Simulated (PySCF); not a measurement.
**Does the structure fit the spectrum?**

A compound C$_{9}$H$_{8}$O$_{2}$ gives the data below (simulated from a calculation) and was assigned the structure `C1=COC(c2ccco2)=CC1`.

$^{13}$C{$^{1}$H} NMR (computed): δ 169.7 (C), 146.3 (CH, 2C), 143.6 (CH), 118.8 (CH), 118.8 (CH), 110.3 (CH, 2C), 34.4 (CH).

$^{1}$H NMR (300 MHz, computed): δ 7.29 (m, 1H), 6.73 (m, 1H), 6.68 (m, 1H), 6.58 (d, 2H), 4.99 (m, 2H), 4.13 (m, 1H).

All values are calculated (PySCF 2.14.0 with density-fitted response routines): shieldings: GIAO PBE0/pcSseg-1, GFN2-xTB geometry. Single conformer, fast rotation and ring inversion assumed for equivalent nuclei, in vacuum, non-relativistic.

Referencing at the same level of theory: $^{1}$H, $^{13}$C against TMS.

Question: Compare with the shifts computed for the proposed structure, pairing carbons in order of shift.

Answer: Mapped SMILES: `[CH:1]1=[CH:2][O:3][C:4]([c:5]2[cH:6][cH:7][cH:8][o:9]2)=[CH:10][CH2:11]1`. Each H is labelled by its parent atom.

| atom | computed for proposal | given list | difference |
| --- | --- | --- | --- |
| C5 | 155.5 | 169.7 | -14.2 |
| C4 | 149.7 | 146.3 | +3.4 |
| C2 | 148.2 | 146.3 | +1.9 |
| C8 | 146.9 | 143.6 | +3.3 |
| C7 | 118.2 | 118.8 | -0.6 |
| C6 | 113.9 | 118.8 | -4.9 |
| C1 | 105.9 | 110.3 | -4.4 |
| C10 | 101.8 | 110.3 | -8.5 |
| C11 | 25.1 | 34.4 | -9.3 |

The rms difference is 6.9 ppm and the largest -14.2 ppm at C5 (substituted aromatic carbon next to the ring oxygen). The proposal also would give 9 carbon signals, not 7. The carbon types in order of shift don't match either: C, C, CH, CH, CH, CH, CH, CH, CH2 for the proposal against C, CH, CH, CH, CH, CH, CH, CH, CH in the data. The proposal doesn't fit.

Question: Which isomer fits?

Answer: `C1=CC(c2ccco2)C=CO1`.

1. Carbon types of the structure: 1 × C, 8 × CH, which accounts for all hydrogens.
2. δC 169.7: substituted aromatic carbon next to the ring oxygen.
3. δC 146.3: alkene carbon bearing oxygen; an sp2 carbon further deshielded by the attached heteroatom.
4. δC 118.8, 118.8: aromatic CH.
5. δC 110.3: β carbon of an enol-ether or enamine type C=C; the O or N lone pair pushes π density onto this β carbon and shields it.

Other isomers checked: OCc1ccc2occc2c1 (rms 14.5 ppm); O=Cc1cccc2c1COC2 (rms 22.3 ppm).

The data come from this structure; uniqueness wasn't tested.

Shifts are as computed. Against solution values, carbons near 30 ppm lie about +3 ppm off and those near 130 ppm about +5 ppm. Of 1211 compounds with measured shifts, 218 miss one by over three times the rms of a fit or turn the order of signals round; such compounds aren't used in these exercises. No couplings were computed; multiplicities are counted from neighbouring protons, with m where these are inequivalent, close in shift, in a saturated or five-membered ring or joined by F or P, and br s for small geminal =CH2 splittings.

Run times: 4 timed runs behind this (PBE0/pcSseg-1 NMR shielding; inputs of 19 atoms) took 30 s to 3.8 min of wall time each, on one thread of Intel Xeon at 2.5 GHz (where recorded). Some hosts were shared with other jobs, which can slow a run.
